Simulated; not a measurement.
Intended: COS, triplet, geometry from GFN2-xTB (a higher spin typed on purpose: for a closed-shell molecule this is an excited state), MP2/6-31G.

The program was given this input:
Input:
```yaml
crystal:
  periodic: [false, false, false]
  atoms:
    - {symbol: O, position_ang: [-1.61038921, -0.05734526, -0.06614538]}
    - {symbol: C, position_ang: [-0.58674147, 0.48825900, 0.14288258]}
    - {symbol: S, position_ang: [1.02522266, -0.15442449, -0.02050827]}
basis:
  gaussian:
    orbitals: 6-31G
magnetization: {spin_polarized: true, initial_magnetization: 2}
correlation: {method: mp2}
accuracy: tight
```

It wrote (shortened):

```
Error: YAML parse error: error: line 12 column 1: unknown variant `tight`, expected one of low, medium, high
  --> <input>:12:1
   |
10 | magnetization: {spin_polarized: true, initial_magnetization: 2}
11 | correlation: {method: mp2}
12 | accuracy: tight
   | ^ unknown variant `tight`, expected one of low, medium, high
```

Task: Diagnose this run.

Result: accuracy has a value that isn't offered. The program stops before any SCF cycle: `Error: YAML parse error: error: line 12 column 1: unknown variant 'tight', expected one of low, medium, high`. Mend: low, medium or high.
```diff
 correlation: {method: mp2}
-accuracy: tight
```
The mended run converges to -510.32175 Eh.
